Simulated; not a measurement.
Geometry (Å), basis def2-QZVPPD:
```xyz
2

Te     0.00000     0.00000    -0.55242
Cl     0.00000     0.00000     1.68975
```

Output of a run of the program:

```
WARN dft: RAYON_NUM_THREADS=1 ignored (pool sized by the plan → 1); use --threads N
Functional definition: HF
integrals: 0.11 GiB planned
346 factors; integrals over basis functions are off by at most 1.5e0 eV
475 factors; integrals over basis functions are off by at most 8.4e-1 eV
mean field: 0.42 GiB planned
mean field evaluation 1: about -19760.2775 eV, gradient 1.8e1 eV
mean field evaluation 2: about -19761.5676 eV, gradient 1.3e1 eV
mean field evaluation 4: about -19762.3830 eV, gradient 8.9e-1 eV
mean field evaluation 8: about -19762.4015 eV, gradient 2.3e-6 eV
mean field -19762.40150111 eV, -726.2548597290 hartree, gradient 2.3e-6 eV, S^2 2.020170; 0 other end points of the search recorded, 0 dependent functions left out
14 core orbitals not correlated
reference -19762.40150111 eV, -726.2548597290 hartree; 7, 5 occupied and 149, 151 virtual orbitals, 475 factors
second order -8.19538687 eV of doubles, -0.00000000 eV of singles
Total energy: -19770.59688798 eV, -726.5560346416 hartree
```

Write an input that produces this run.

This is not unique; one that fits is 
```yaml
crystal:
  periodic: [false, false, false]
  atoms:
    - {symbol: Te, position_ang: [-0.00000000, -0.00000000, -0.55241785]}
    - {symbol: Cl, position_ang: [0.00000000, 0.00000000, 1.68974872]}
basis:
  gaussian:
    orbitals: def2-QZVPPD.json
    fitting: {mean_field: def2-universal-jkfit, correlation: def2-QZVPPD-RIFIT.json}
total_charge: 1
magnetization: {spin_polarized: true, initial_magnetization: 2}
correlation: {method: mp2, electrons: outside_noble_gas}
``` A basis named .json is the Basis Set Exchange file of that set.

Keys are those of the program.
